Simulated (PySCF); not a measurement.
Someone meant to run PBE0/6-31G, IEF-PCM(water) (PySCF) on C2H7AlClN (SMILES C[N](C)[AlH][Cl]), singlet, geometry from GFN2-xTB (such geometries of metal compounds can be far from the true shape).

The PySCF input:
```python
from pyscf import gto, scf, dft, solvent

mol = gto.Mole()
mol.atom = '''
    Al    0.13765878   -0.57933650    0.60181698
    H    -0.29478024   -1.14497903    1.95030977
    Cl    1.69930794   -1.39368064   -0.38876990
    N    -0.84389788    0.81170745    0.03069571
    C    -0.69934674    1.57307872   -1.19710530
    C    -1.93874350    1.28651852    0.85567646
    H    -1.60784137    1.51267149   -1.80792882
    H    -0.50264689    2.63056018   -0.98459878
    H     0.13579269    1.17152406   -1.77293525
    H    -1.79022292    2.33128330    1.15106395
    H    -2.89596147    1.21284429    0.32732861
    H    -1.98631232    0.67050545    1.75593128
'''
mol.basis = '6-31g'
mol.verbose = 4
mol.build()

mf = dft.RKS(mol)
mf.xc = 'pbe0'
mf = mf.PCM()
mf.with_solvent.method = 'IEF-PCM'
mf.with_solvent.eps = 1.78
mf.kernel()
```

What the program printed (banner, timings and long lists left out):

```
PySCF version 2.14.0

[INPUT] verbose = 4
[INPUT] num. atoms = 12
[INPUT] num. electrons = 56
[INPUT] charge = 0
[INPUT] spin (= nelec alpha-beta = 2S) = 0
[INPUT] symmetry False subgroup None
[INPUT] Mole.unit = angstrom
[INPUT] Symbol           X                Y                Z      unit          X                Y                Z       unit  Magmom
[...]
nuclear repulsion = 269.574182300787
number of shells = 43
number of NR pGTOs = 186
number of NR cGTOs = 67
basis = 6-31g
ecp = {}

******** <class 'pyscf.solvent._attach_solvent.PCMRKS'> ********
method = PCMRKS
initial guess = minao
damping factor = 0
level_shift factor = 0
DIIS = <class 'pyscf.scf.diis.CDIIS'>
diis_start_cycle = 1
diis_space = 8
diis_damp = 0
SCF conv_tol = 1e-09
SCF conv_tol_grad = None
SCF max_cycles = 50
direct_scf = True
direct_scf_tol = 1e-13
XC library pyscf.dft.libxc version 7.1.2
    S. Lehtola, C. Steigemann, M. J. T. Oliveira, and M. A. L. Marques,  SoftwareX 7, 1–5 (2018)
XC functionals = pbe0
    C. Adamo and V. Barone,  J. Chem. Phys. 110, 6158 (1999)
    M. Ernzerhof and G. E. Scuseria,  J. Chem. Phys. 110, 5029 (1999)
radial grids:
    Treutler-Ahlrichs [JCP 102, 346 (1995); DOI:10.1063/1.469408] (M4) radial grids

becke partition: Becke, JCP 88, 2547 (1988); DOI:10.1063/1.454033
pruning grids: <function nwchem_prune>
grids dens level: 3
symmetrized grids: False
atomic radii adjust function: <function treutler_atomic_radii_adjust>
small_rho_cutoff = 0
******** <class 'pyscf.solvent.pcm.PCM'> (In testing) ********

WARN: PCM is an experimental feature. It is still in testing.
Features and APIs may be changed in the future.

lebedev_order = 29 (302 grids per sphere)
eps = 1.78
frozen = False
Set gradient conv threshold to 3.16228e-05
Initial guess from minao.
tot grids = 148856
PCM E_diel = -0.000274597215435286
Solvent Energy = -0.000274597215435286
init E= -837.673784148661
[...]
PCM E_diel = -0.00408836164442125
Solvent Energy = -0.00408836164442125
cycle= 1 E= -837.29572984296  delta_E= 0.378  |g|= 0.398  |ddm|= 3.06
[...]
PCM E_diel = -0.00262138972948472
Solvent Energy = -0.00262138972948472
cycle= 2 E= -837.244983448074  delta_E= 0.0507  |g|= 0.613  |ddm|= 1.13
[...]
PCM E_diel = -0.00214503476403293
Solvent Energy = -0.00214503476403293
cycle= 3 E= -837.341402598649  delta_E= -0.0964  |g|= 0.105  |ddm|= 0.665
[...]
PCM E_diel = -0.00244684477831142
Solvent Energy = -0.00244684477831142
cycle= 4 E= -837.344243245766  delta_E= -0.00284  |g|= 0.0154  |ddm|= 0.131
[...]
PCM E_diel = -0.00241942719618339
Solvent Energy = -0.00241942719618339
cycle= 5 E= -837.344309146479  delta_E= -6.59e-05  |g|= 0.00288  |ddm|= 0.0203
[...]
PCM E_diel = -0.00241136451379354
Solvent Energy = -0.00241136451379354
cycle= 6 E= -837.344311530661  delta_E= -2.38e-06  |g|= 0.001  |ddm|= 0.0042
[...]
PCM E_diel = -0.00241296898529194
Solvent Energy = -0.00241296898529194
cycle= 7 E= -837.344311796499  delta_E= -2.66e-07  |g|= 0.000109  |ddm|= 0.00115
[...]
PCM E_diel = -0.00241296621719498
Solvent Energy = -0.00241296621719498
cycle= 8 E= -837.344311801077  delta_E= -4.58e-09  |g|= 1.17e-05  |ddm|= 0.000208
[...]
PCM E_diel = -0.00241293509761281
Solvent Energy = -0.00241293509761281
cycle= 9 E= -837.344311801134  delta_E= -5.71e-11  |g|= 2.22e-06  |ddm|= 3.05e-05
[...]
PCM E_diel = -0.00241294639344038
Solvent Energy = -0.00241294639344038
Extra cycle  E= -837.344311801142  delta_E= -7.96e-12  |g|= 1.25e-06  |ddm|= 7.55e-06
converged SCF energy = -837.344311801142
```

Problem. Find the mistake and give the fix.

Solution. The optical dielectric constant of water was typed for the static one. The run ends without an error, but with the wrong result: -837.34431 Eh against -837.34901 Eh for the correct input (2.95 kcal/mol). Mend: 78.3553.
```diff
 mf.with_solvent.method = 'IEF-PCM'
-mf.with_solvent.eps = 1.78
+mf.with_solvent.eps = 78.3553
 mf.kernel()
```
